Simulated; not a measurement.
All-electron atom: the arsenic ion As+ in [Ar] 3d10 4s2 4p2.

Method: scalar-relativistic Kohn-Sham, PBE, spin-polarised, spherical densities, finite nucleus; open shells are filled with parallel spins first; Fermi nuclear charge, rms radius 4.0968 fm; computed with a radial shooting solver on a logarithmic mesh with Libxc functionals.

Energy parts (Ry):
total: -4520.98043
kinetic: 4608.02912
electron-nucleus: -10875.17299
Hartree: 1912.94358
exchange-correlation: -166.78015

Orbitals (lengths in bohr, moments of r in powers of bohr; <r^-3> diverges for s and p1/2; r(max) is where P^2 peaks; r(90%) holds 90 % of the orbital's charge):
orbital,occ.,eigenvalue (Ry),<r^-3>,r(90%),r(max),<1/r>
1s up,1,-862.0735,-,0.0813,0.02974,33.47
1s down,1,-862.0669,-,0.0813,0.02974,33.47
2s up,1,-109.9830,-,0.314,0.1701,7.368
2s down,1,-109.9802,-,0.314,0.1701,7.368
2p up,3,-96.52840,1106,0.289,0.1363,7.220
2p down,3,-96.52265,1106,0.289,0.1363,7.220
3s up,1,-14.69766,-,0.893,0.5216,2.385
3s down,1,-14.68909,-,0.893,0.5217,2.385
3p up,3,-10.53640,153.2,0.947,0.5210,2.231
3p down,3,-10.52643,153.3,0.946,0.5210,2.232
3d up,5,-3.70030,16.89,1.14,0.4770,1.906
3d down,5,-3.68418,16.97,1.13,0.4769,1.912
4s up,1,-1.77022,-,2.79,1.605,0.6985
4s down,1,-1.63243,-,2.79,1.583,0.7054
4p up,2,-1.03479,10.30,3.47,1.906,0.5644
4p down,0,-0.89382,10.27,3.57,1.893,0.5600

The highest occupied level is 4p up at -14.079 eV. The spin density at the nucleus is -0.9072 e/bohr^3 (1s -0.1637, 2s 0.0684, 3s 0.0202, 4s -0.8320). The density falls to 0.001 e/bohr^3 at r = 3.94 bohr. For comparison, the ionisation energy in NIST's Atomic Spectra Database is 18.589 eV (measured). In exact Kohn-Sham theory the highest level is minus the ionisation energy, but local and semilocal functionals leave it too shallow, through self-interaction and a potential that decays too fast; potentials with the right tail come closer.

Run time: the run behind this needed 0.23 s of wall time on one thread (processor not recorded).
